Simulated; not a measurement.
Neutral tennessine inside a hard spherical wall (all orbitals vanish at R), configuration held at [Rn] 5f14 6d10 7s2 7p5 and not refilled when levels cross. All-electron calculation, scalar-relativistic Kohn-Sham, LDA (Slater exchange, VWN5 correlation), spin-unpolarised, spherical densities, finite nucleus; Fermi nuclear charge, rms radius 6.13 fm (estimated from 0.836 A^(1/3) + 0.57 fm). Program: a radial shooting solver on a logarithmic mesh with Libxc functionals. Eigenvalues in eV, with the zero of energy where the potential of the charges vanishes at infinity; a dash marks a level that is unbound or too diffuse for the functional's potential to be trusted. A positive occupied level is held by the wall or, in an anion where self-interaction has pushed it up, behind a barrier. The pressure on the wall is -dE/dV.

R (bohr)  E (hartree)  kinetic (hartree)    e(6p)    e(6d)    e(7s)   e(7p)  e(7d, empty)  e(6f, empty)  pressure (GPa)
free      -52863.4322          73019.224  -103.36  -31.360  -24.826  -6.365             -             -               0
20        -52863.4322          73019.224  -103.36  -31.360  -24.826  -6.365         0.720         1.528        < 0.0001
15        -52863.4322          73019.224  -103.36  -31.360  -24.826  -6.365         0.951         2.447        < 0.0001
10        -52863.4319          73019.227  -103.34  -31.342  -24.808  -6.350         1.644         4.508         0.00731
8         -52863.4287          73019.257  -103.18  -31.189  -24.666  -6.222         2.611         6.265           0.168
6         -52863.3826          73019.571  -102.03  -30.070  -23.653  -5.223         5.778         9.737            4.28
3.5       -52861.7153          73027.700  -90.129  -19.050  -13.388   9.406        34.129        27.667             531
3         -52859.3849          73038.313  -81.171  -10.826   -4.345  23.744        57.701        40.017            1910
2.5       -52852.7434          73066.806  -63.988    5.995   17.141  57.273        107.10        64.691            8300
2         -52830.6302          73152.943  -28.230   46.413   78.320  147.06        224.11        122.46           46400
1.5       -52739.0522          73471.661   71.232   173.41   294.50  429.81        555.51        291.67          382000

Run times: 11 timed runs behind this took 0.2 to 0.26 s of wall time each (median 0.23 s), on one thread (processor not recorded).
